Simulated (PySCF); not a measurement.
Al2(mu-Br)2(H)4 (Al₂Br₂H₄), SMILES [AlH2][Br].[AlH2][Br] (of the two monomers; the molecule is their bridged dimer), neutral, multiplicity 1.

Coordinates come from a PBE0-D3(BJ)/def2-SVP optimisation. The isomer is the one that the SMILES or the coordinates give; other isomers of the formula were not compared.

The numbers are results of IEF-PCM-B3LYP/def2-SVP (PySCF 2.14.0), not measurements.

The values are the electrostatic part of the solvation free energy, E(continuum) − E(gas) at the gas-phase geometry, in a cavity of scaled van der Waals radii (PySCF's table); cavitation and dispersion terms are not included. A continuum can't describe solvent molecules that bind to the metal. In vacuum the orbital gap is 6.87 eV. The dipole moment in vacuum is 0.01 D.

```csv
solvent,ε,ΔG(elec) (kcal/mol),dipole (D),gap (eV)
water,78.36,?,?,?
diethylether,4.24,-2.6,0.01,7.02
tetrahydrofuran,7.43,-3.2,0.01,7.05
```

### Question
What belongs in the gaps? (Estimate from the structure and the level; the computed values follow.)

### Answer

- water, ΔG(elec) (kcal/mol): -4.0
- water, dipole (D): 0.01
- water, gap (eV): 7.10
